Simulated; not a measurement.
Values are calculated unless marked as measured or tabulated.
All-electron atom: the thorium ion Th3.75+ in [Rn] 5f(5/2: 0.25, 7/2: 0) (fractional occupations, a model configuration). Code: a radial shooting solver on a logarithmic mesh with Libxc functionals. Model: Dirac Kohn-Sham, PBE, spin-unpolarised, spherical densities, finite nucleus; Fermi nuclear charge, rms radius 5.7848 fm.

Unscreened Slater integrals over Kohn-Sham orbitals (eV). Large and small components are both included. Empty in this configuration: 5f7/2.

integral,value
"F0(5f5/2,5f5/2)",16.782
"F2(5f5/2,5f5/2)",8.3543
"F4(5f5/2,5f5/2)",5.4217
"F0(5f5/2,6p3/2)",14.271
"F2(5f5/2,6p3/2)",6.6853
"G2(5f5/2,6p3/2)",4.7653
"G4(5f5/2,6p3/2)",3.4961
"F0(5f5/2,6p1/2)",15.322
"G2(5f5/2,6p1/2)",5.9133
"F0(5f5/2,6s1/2)",16.263
"G3(5f5/2,6s1/2)",5.5987
"F0(5f5/2,5f7/2)",16.620
"F2(5f5/2,5f7/2)",8.2711
"F4(5f5/2,5f7/2)",5.3660
"G2(5f5/2,5f7/2)",8.2642
"G4(5f5/2,5f7/2)",5.3623
"G6(5f5/2,5f7/2)",3.9198
"F0(6p3/2,6p3/2)",13.008
"F2(6p3/2,6p3/2)",7.1739
"F0(6p3/2,6p1/2)",13.661
"G2(6p3/2,6p1/2)",7.1749
"F0(6p3/2,6s1/2)",14.196
"G1(6p3/2,6s1/2)",8.6018
"F0(6p3/2,5f7/2)",14.184
"F2(6p3/2,5f7/2)",6.7098
"G2(6p3/2,5f7/2)",4.8753
"G4(6p3/2,5f7/2)",3.5625
"F0(6p1/2,6p1/2)",14.483
"F0(6p1/2,6s1/2)",15.171
"G1(6p1/2,6s1/2)",10.445
"F0(6p1/2,5f7/2)",15.211
"G4(6p1/2,5f7/2)",4.2927
"F0(6s1/2,6s1/2)",16.007
"F0(6s1/2,5f7/2)",16.129
"G3(6s1/2,5f7/2)",5.6296
"F0(5f7/2,5f7/2)",16.463
"F2(5f7/2,5f7/2)",8.1942
"F4(5f7/2,5f7/2)",5.3155
"F6(5f7/2,5f7/2)",3.8851

Time and hardware: the calculation behind this needed 0.25 s on one thread of Arm Neoverse N1. The host was shared, so the time is rough.
